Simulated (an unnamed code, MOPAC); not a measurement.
Constitutional and geometric isomers with formula CH3BO2. Isolated molecules, 0 K electronic values unless said otherwise. One relaxed conformer stands for each flexible species; it need not be the lowest. Strings in code marks are SMILES.

Quantity: vertical ionisation energy (energy after one electron is removed minus that of the parent at the parent's geometry), in eV.

Level 1: frozen-core MP2/cc-pVTZ // B3LYP-D3(BJ)/def2-TZVP (unnamed code)
Level 2: minus the HOMO energy of AM1 // B3LYP-D3(BJ)/def2-TZVP (MOPAC)
Level 3: minus the HOMO energy of PM6 // B3LYP-D3(BJ)/def2-TZVP (MOPAC)
Level 4: minus the HOMO energy of PM7 // B3LYP-D3(BJ)/def2-TZVP (MOPAC)

| species | level 2 | level 3 | level 4 |
|---|---|---|---|
| `COB=O` | 11.98 | 11.55 | 11.12 |
| `B=C(O)O` | 8.20 | 8.29 | 9.08 |
| `BC(=O)O` | 11.11 | 10.88 | 10.79 |
| `BOC=O` (B–O–C–O torsion 29°) | 11.19 | 11.04 | 11.09 |

Task: What does level 1 give for each, and how far do the other levels lie from it on average?

Result: 
- `COB=O`: 12.20
- `B=C(O)O`: 8.39
- `BC(=O)O`: 11.18
- `BOC=O` (B–O–C–O torsion 29°): 11.95
Mean absolute difference from level 1, which has limits of its own, over these rows (drawn at random from the members that have all these levels): level 2 0.307 eV, level 3 0.49 eV, level 4 0.75 eV.
